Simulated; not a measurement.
Species: No I. Configuration: [Rn] 5f14 7s2. All-electron calculation, scalar-relativistic Kohn-Sham, LDA (Slater exchange, VWN5 correlation), spin-polarised, spherical densities, finite nucleus; Fermi nuclear charge, rms radius 5.9 fm (estimated from 0.836 A^(1/3) + 0.57 fm). Program: a radial shooting solver on a logarithmic mesh with Libxc functionals.

Normalised radial functions P(r) = r R(r), r in bohr:

r               7s       7p
0.0008151   0.0236   0.0005
0.00136     0.0308   0.0011
0.002251    0.0380   0.0023
0.003757    0.0421   0.0049
0.006219    0.0371   0.0101
0.01038     0.0143   0.0191
0.01718    -0.0273   0.0306
0.02843    -0.0608   0.0343
0.04744    -0.0222   0.0082
0.07853     0.0756  -0.0409
0.131       0.0175  -0.0204
0.2169     -0.1164   0.0647
0.362       0.1107  -0.0289
0.5992      0.0304  -0.0713
0.9918     -0.2598   0.1345
1.655       0.1526   0.0872
2.74        0.5673  -0.2218
4.571       0.4338  -0.4333
7.567       0.1193  -0.3271
12.63       0.0080  -0.1013
20.9        0.0001  -0.0120

7s: eigenvalue -4.330 eV, 6 radial nodes at r = 0.0126, 0.0533, 0.137, 0.299, 0.622, 1.45 bohr, <r> = 3.72 bohr, 90 % of the charge inside 5.55 bohr. 7p (empty): eigenvalue -0.847 eV, 5 radial nodes at r = 0.0517, 0.146, 0.331, 0.723, 1.94 bohr, <r> = 6.17 bohr, 90 % of the charge inside 9.44 bohr.

Run time: the run behind this took 0.49 s of wall time on one thread (processor not recorded).
